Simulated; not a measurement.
Born–Oppenheimer molecular dynamics of BClFH₂N (6 atoms, charge 0, multiplicity 1). It starts from a relaxed structure.

Level of theory: RKS revPBE-D4/def2-SVP.

```
ensemble                      : NVE (velocity Verlet)
time step                     : 0.5 fs
steps asked                   : 250
starting velocities drawn for : 300 K
seed                          : 741814
```

First frame:

```xyz
6
Properties=species:S:1:pos:R:3
B -0.018 0.011 0.070
N -0.015 -0.002 1.473
H -0.865 -0.084 2.027
H 0.847 0.072 2.014
F 1.131 0.122 -0.621
Cl -1.548 -0.120 -0.843
```

(1) What does the run give?

(2) What happens to the structure?

(3) How do temperature and energy run in time?

Results:

(1) All steps were run.

| Quantity | Value |
| --- | --- |
| steps done | 250 |
| time covered | 125 fs |
| mean temperature over the second half | 155 K |
| spread of the potential energy over the second half | 4.6 meV per atom |
| mean potential energy of the second half above the start | 12.7 meV per atom |

The conserved energy stayed within 0.44 meV per atom of its start (net change 0.17 meV per atom), so the integration is sound. Over the second half the temperature averaged 0.52 of the 300 K drawn at the start: a run that starts near a minimum puts about half its kinetic energy into the potential. A run of 0.12 ps of so small a system gives no equilibrium averages.

(2) The same pairs are bonded in the first frame and the last. Pairs count as bonded within 1.25 times the sum of covalent radii (0.12 Å more for H–H). Another seed would give other details.

(3) 
```tsv
time (fs)	T (K)	potential energy less start (eV)	conserved less start (meV/atom)
0	300	0.000	0.00
10	189	0.058	0.11
20	52	0.130	0.34
30	68	0.122	0.43
40	162	0.073	0.26
50	212	0.046	0.05
60	200	0.052	0.03
70	151	0.078	0.21
80	101	0.105	0.40
90	79	0.116	0.33
100	155	0.076	0.15
110	241	0.031	0.07
120	213	0.046	0.15
```

Run time: 5.6 min on 1 thread of AMD EPYC 7R43 64-Core Processor (Zen 3), with other jobs on the host, peak memory 0.13 GiB.
